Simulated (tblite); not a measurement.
Task: Write Cartesian coordinates for `N#C[C@@H]1[CH][C@@H](F)OC=C1` [radical] as optimised with GFN2-xTB. (Doublet state.)

Result: 
```xyz
14
C6H5FNO angstrom
N     -1.0846    3.0673   -0.6583
C     -0.8423    1.9524   -0.6973
C     -0.5160    0.5354   -0.7279
C     -1.0730   -0.1435    0.4638
C     -0.2830   -1.2228    1.0785
F     -0.4298   -2.4009    0.2987
O      1.0758   -0.9741    1.1680
C      1.6398   -0.3177    0.1154
C      0.9793    0.3632   -0.8100
H     -0.9802    0.1414   -1.6540
H     -2.0627    0.0754    0.8148
H     -0.6351   -1.5087    2.0764
H      2.7148   -0.4150    0.1295
H      1.4965    0.8471   -1.6197
```

Orientation and origin are arbitrary. Atoms count from 1 in this order. C4 (carbon bonded to 2 C and H) is planar (angles 121.1°, 120.5° and 118.1°, sum 359.7°, 0.04 Å off the plane of its three neighbours). The 2 C–O bonds span 1.363 Å (O7–C8, drawn single) to 1.384 Å (C5–O7, drawn single), a spread of 0.021 Å. The C–C distances run from 1.325 Å (C8=C9, drawn double) to 1.507 Å (C3–C9, drawn single), a spread of 0.182 Å. The 6-membered ring C3–C4–C5–O7–C8–C9 has internal angles of 111.4° to 125.5° (sum 707°, against 720° for a flat polygon); it is puckered, 0.13 Å rms from its mean plane, widest ring torsion 42°.

Bonds between heavy atoms (Å): N1≡C2 1.142, C2–C3 1.454, C3–C4 1.480, C4–C5 1.472, C5–F6 1.420, C5–O7 1.384, O7–C8 1.363, C8=C9 1.325, C3–C9 1.507.

Structure optimised with GFN2-xTB, isolated species. This method treats the open shell by occupation alone, without spin polarisation.

Point group: C1 (no symmetry element, even within 0.4 Å). Its GFN2-xTB frequencies are all real (lowest 41 cm⁻¹). Torsions: C2–C3–C4–C5 -143°, C3–C4–C5–F6 -78°, C4–C5–O7–C8 -38°, C5–O7–C8–C9 17°.

One conformer stands for the species.

The numbers are calculated, not measured.

Wall-clock times with 14 atoms in the input: GFN2-xTB harmonic vibrations run, 0.32 s; GFN2-xTB geometry optimisation, 0.51 s. They ran on one thread of Arm Neoverse V2. Each time covers all that its run computed. The hosts were shared, so the times are rough.
